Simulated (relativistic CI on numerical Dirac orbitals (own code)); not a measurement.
**Fm²⁺: 6p photoemission**

Computed with this model: Dirac-Coulomb-Breit CI, KLI orbitals optimised for each configuration, QED by a radiative potential, multiplet model of photoemission in the sudden approximation, unscaled Slater integrals; configurations [Rn] 5f12 → [Xe] 4f14 5d10 5f12 6s2 6p5; 80 K; Lorentzian 1.12 eV and Gaussian 0.5 eV FWHM. Energies are those of the free ion, without screening or charge transfer. The energies are binding energies and can lie tens of eV above those of solids. S is read from ⟨S²⟩ = S(S + 1).

Computed curve for free ion, scaled to 100 at the maximum (points under 2 are left out and the grid is thinned):

| Energy (eV) | Intensity |
| --- | --- |
| 35.6 | 2.1 |
| 36.0 | 2.5 |
| 36.2 | 2.7 |
| 36.6 | 3.3 |
| 36.8 | 3.7 |
| 37.2 | 4.7 |
| 37.4 | 5.4 |
| 37.8 | 7.3 |
| 38.0 | 8.6 |
| 38.4 | 12.7 |
| 38.6 | 15.9 |
| 39.0 | 27.0 |
| 39.4 | 50.3 |
| 39.6 | 67.7 |
| 40.0 | 97.8 |
| 40.2 | 100.0 |
| 40.6 | 77.2 |
| 40.8 | 60.8 |
| 41.2 | 36.5 |
| 41.4 | 30.4 |
| 41.8 | 27.0 |
| 42.0 | 27.9 |
| 42.4 | 28.1 |
| 42.6 | 26.0 |
| 43.0 | 21.4 |
| 43.4 | 17.1 |
| 43.6 | 14.4 |
| 44.0 | 9.7 |
| 44.2 | 8.0 |
| 44.6 | 5.7 |
| 44.8 | 4.8 |
| 45.2 | 3.6 |
| 45.4 | 3.2 |
| 45.8 | 2.6 |
| 46.0 | 2.3 |
| 53.4 | 2.1 |
| 53.8 | 2.6 |
| 54.0 | 2.9 |
| 54.4 | 3.8 |
| 54.6 | 4.4 |
| 55.0 | 6.3 |
| 55.2 | 7.8 |
| 55.6 | 12.7 |
| 55.8 | 17.0 |
| 56.2 | 30.9 |
| 56.4 | 39.0 |
| 56.8 | 48.3 |
| 57.0 | 49.6 |
| 57.4 | 48.6 |
| 57.8 | 34.6 |
| 58.0 | 26.0 |
| 58.4 | 14.2 |
| 58.6 | 10.8 |
| 59.0 | 6.8 |
| 59.2 | 5.6 |
| 59.6 | 4.1 |
| 59.8 | 3.6 |
| 60.2 | 2.8 |
| 60.4 | 2.5 |
| 60.8 | 2.1 |

The ground state has S = 0.99, and the centroid lies at 46.12 eV.
